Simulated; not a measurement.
Neutral potassium, 19 electrons, occupied as [Ar] 4s1. Method: Dirac Kohn-Sham, BLYP, spin-unpolarised, spherical densities, finite nucleus; Fermi nuclear charge, rms radius 3.4349 fm; computed with a radial shooting solver on a logarithmic mesh with Libxc functionals.

Normalised radial functions P(r) = r R(r) (large component), r in bohr:

r	2s1/2
0.004756	0.2065
0.007326	0.3011
0.01137	0.4296
0.01766	0.5843
0.0272	0.7317
0.04224	0.8004
0.06559	0.6500
0.101	0.1458
0.1569	-0.7127
0.2416	-1.5008
0.3752	-1.6145
0.5825	-0.9522
0.8973	-0.2752
1.393	-0.0280
2.146	-0.0007
3.332	0.0000
5.174	0.0000
7.969	0.0000
12.37	0.0000
19.21	0.0000

2s1/2: eigenvalue -353.19 eV, 1 radial node at r = 0.110 bohr, <r> = 0.388 bohr, 90 % of the charge inside 0.605 bohr.

The run behind this took 0.13 s on one thread of Arm Neoverse N1. The host was shared with other jobs, which can slow a run.
